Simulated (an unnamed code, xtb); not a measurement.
One start relaxed at several levels (xtb for GFN2-xTB, else the unnamed code in def2-TZVP with def2 ECPs; correlated levels with the program's default frozen cores; the unnamed code runs restricted): GeI2 (intended: SMILES [I][Ge][I]), every atom displaced at random, sigma 0.10 A.

```xyz
3

Ge     0.3171     0.6289     0.7565
I      1.3839     0.0566    -1.5678
I     -1.7011    -0.6855     0.8113
```
Charge 0, spin multiplicity 1.

MP2 started from a stationary point reached with PBE0/def2-TZVP with def2 ECPs. Bonds are judged by distance (1.2 times the sum of covalent radii, 1.32 for bridging hydrogen, 1.5 where pieces are held stiffly; atoms across a flat four-ring of two O, N, S or halogen bridges, and doubly bridged s-block atoms, are not joined).

```tsv
level	first stationary point	lowering from it (kcal/mol)	final structure	point group	Ge–I bonds (Å)	lowest mode (cm⁻¹)	rough cost (core-s, shared machine)
GFN2-xTB	minimum	0.0	same bonds	C2v	2.570	76	-
PBE	minimum	0.0	same bonds	C2v	2.581	69	50
PBE0	minimum	0.0	same bonds	C2v	2.554	74	100
MP2	minimum	0.0	same bonds	C2v	2.527	78	200 (from a pre-relaxed start)
```
